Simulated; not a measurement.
BMe2(k2-BH4) (C2H10B2). Charge 0, multiplicity 1. Geometry PBE0-D4/def2-SVP, basis def2-TZVP.

```csv
run,HOMO (eV),LUMO (eV)
A,-10.23,0.76
B,-7.78,-0.98
C,-8.86,-0.34
D,-8.46,-0.72
E,-7.47,-1.34
F,-9.06,-0.12
```

HSE06 is defined as in plane-wave codes, on full-range PBE exchange.

Question: The runs used BHLYP, HSE06, PBE, PBE0, r2SCAN, r2SCAN0. Estimate which is which.

Answer: A BHLYP (50 % exact exchange); B r2SCAN (0 % exact exchange); C PBE0 (25 % exact exchange); D HSE06 (range-separated); E PBE (0 % exact exchange); F r2SCAN0 (25 % exact exchange). Exact exchange lowers occupied and raises empty levels; among semilocal functionals meta-GGAs tend to open the gap a little, and such runs are hard to tell apart. The gap grows from 6.14 eV (PBE) to 10.99 eV (BHLYP).

Timing: 6 timed runs behind this (inputs of 14 atoms) took 2.9 to 4.6 s of wall time each (median 3.1 s), on 2 threads of Arm Neoverse V1. The hosts were shared, so the times are rough. The program was a development build.
